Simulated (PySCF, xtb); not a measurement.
C₄H₅, SMILES [C](C=C)=C (connectivity only; charge and spin as stated), charge +1, multiplicity 1.

xtb 6.7.1 with GFN2-xTB at its own geometry gives an orbital gap of 2.48 eV.

Coordinates come from a PBE0-D3(BJ)/def2-SVP optimisation. The spin state was assumed, not searched. The isomer is the one that the SMILES or the coordinates give; other isomers of the formula were not compared. One conformer was computed; it need not be the lowest.

Task: What does CAM-B3LYP/def2-TZVPD (PySCF) give? (An estimate is asked for; the answer gives what the named calculation found.)

Result: gap 7.59 eV (levels -15.91 and -8.31 eV).
